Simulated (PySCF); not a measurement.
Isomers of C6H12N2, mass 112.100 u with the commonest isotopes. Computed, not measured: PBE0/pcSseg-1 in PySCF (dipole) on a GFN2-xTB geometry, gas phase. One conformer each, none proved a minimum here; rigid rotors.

Question: Order these by rotational constant C, largest first.
A. `[CH2:1]=[N:2]/[N:3]=[CH:4]/[C:5]([CH3:6])([CH3:7])[CH3:8]` with C1–N2–N3–C4 99°
B. `[CH2:1]=[CH:2][CH2:3][NH:4][NH:5][CH:6]1[CH2:7][CH2:8]1` with C1–C2–C3–N4 7°, C2–C3–N4–N5 -171°, C3–N4–N5–C6 -87°, N4–N5–C6–C7 -146°
C. `[CH3:1][NH:2][N:3]=[C:4]1[CH2:5][CH2:6][CH2:7][CH2:8]1` with C1–N2–N3–C4 158°, N3–C4–C5–C6 -171°, C4–C5–C6–C7 -30°, C5–C6–C7–C8 39°, C6–C7–C8–C4 -33°
D. `[CH2:1]=[CH:2]/[CH:3]=[N:4]\[NH:5][CH:6]([CH3:7])[CH3:8]` with C1–C2–C3–N4 179°, C3–N4–N5–C6 166°, N4–N5–C6–C7 52°
E. `[CH3:1][CH2:2][C:3]1=[N:4][N:5]([CH3:6])[CH2:7][CH2:8]1` with C1–C2–C3–N4 112°, C3–N4–N5–C6 -150°, N4–N5–C7–C8 15°, N5–C7–C8–C3 -12°, C2–C3–C8–C7 -176°
F. `[CH2:1]=[CH:2]/[C:3]([CH3:4])=[N:5]\[NH:6][CH2:7][CH3:8]` with C1–C2–C3–C4 0°, C3–N5–N6–C7 -162°, N5–N6–C7–C8 83°
G. triethylenediamine (`N12CCN(CC1)CC2`)

Answer: G (2547 MHz), E (1092 MHz), A (1030 MHz), C (955.3 MHz), F (887.9 MHz), B (825.4 MHz), D (773.6 MHz).

Question: Order these by rotational constant B, largest first.
A. `[CH2:1]=[CH:2]/[CH:3]=[N:4]\[NH:5][CH:6]([CH3:7])[CH3:8]` with C1–C2–C3–N4 179°, C3–N4–N5–C6 166°, N4–N5–C6–C7 52°
B. `[CH3:1][NH:2][N:3]=[C:4]1[CH2:5][CH2:6][CH2:7][CH2:8]1` with C1–N2–N3–C4 158°, N3–C4–C5–C6 -171°, C4–C5–C6–C7 -30°, C5–C6–C7–C8 39°, C6–C7–C8–C4 -33°
C. `[CH2:1]=[CH:2]/[C:3]([CH3:4])=[N:5]\[NH:6][CH2:7][CH3:8]` with C1–C2–C3–C4 0°, C3–N5–N6–C7 -162°, N5–N6–C7–C8 83°
D. `[CH2:1]=[CH:2][CH2:3][NH:4][NH:5][CH:6]1[CH2:7][CH2:8]1` with C1–C2–C3–N4 7°, C2–C3–N4–N5 -171°, C3–N4–N5–C6 -87°, N4–N5–C6–C7 -146°
E. `C1N2CCN(CC2)C1` (triethylenediamine)
F. `[CH2:1]=[N:2]/[N:3]=[CH:4]/[C:5]([CH3:6])([CH3:7])[CH3:8]` with C1–N2–N3–C4 99°
G. `[CH3:1][CH2:2][C:3]1=[N:4][N:5]([CH3:6])[CH2:7][CH2:8]1` with C1–C2–C3–N4 112°, C3–N4–N5–C6 -150°, N4–N5–C7–C8 15°, N5–C7–C8–C3 -12°, C2–C3–C8–C7 -176°

Answer: E (2547 MHz), G (1270 MHz), B (1087 MHz), F (1040 MHz), C (987.5 MHz), A (869.9 MHz), D (850.7 MHz).

Question: Order these by dipole moment, smallest first.
A. `C1CN2CCN1CC2` (triethylenediamine)
B. `[CH2:1]=[CH:2][CH2:3][NH:4][NH:5][CH:6]1[CH2:7][CH2:8]1` with C1–C2–C3–N4 7°, C2–C3–N4–N5 -171°, C3–N4–N5–C6 -87°, N4–N5–C6–C7 -146°
C. `[CH2:1]=[CH:2]/[CH:3]=[N:4]\[NH:5][CH:6]([CH3:7])[CH3:8]` with C1–C2–C3–N4 179°, C3–N4–N5–C6 166°, N4–N5–C6–C7 52°

Answer: A (0.00 D), B (1.65 D), C (1.88 D).

| SMILES | point group | Ia (u·Å²) | Ib (u·Å²) | Ic (u·Å²) | κ | μa (D) | μb (D) | μc (D) |
| --- | --- | --- | --- | --- | --- | --- | --- | --- |
| C=C/C=N\NC(C)C | C1 | 90.47 | 580.96 | 653.29 | -0.96 | 0.37 | 1.82 | 0.25 |
| C=CCNNC1CC1 | C1 | 78.05 | 594.05 | 612.28 | -0.99 | 1.17 | 0.66 | 0.95 |
| C1CN2CCN1CC2 | D3h | 187.49 | 198.42 | 198.44 | -1.00 | 0.00 | 0.00 | 0.00 |
| CCC1=NN(C)CC1 | C1 | 105.95 | 397.83 | 462.75 | -0.90 | 0.05 | 1.85 | 0.54 |
| C=C/C(C)=N\NCC | C1 | 120.71 | 511.78 | 569.19 | -0.94 | 0.51 | 1.53 | 0.51 |
| C=N/N=C/C(C)(C)C | C1 | 119.69 | 486.12 | 490.68 | -0.99 | 0.54 | 1.37 | 0.62 |
| CNN=C1CCCC1 | C1 | 87.83 | 464.98 | 529.04 | -0.95 | 0.34 | 1.65 | 0.65 |

Cost: 7 timed runs behind this (PBE0/pcSseg-1 NMR shielding; inputs of 20 atoms) took 25 to 94 s of wall time each (median 36 s), on one thread of Arm Neoverse V1 or Arm Neoverse V2 (where recorded). Some hosts were shared, so the times are rough.
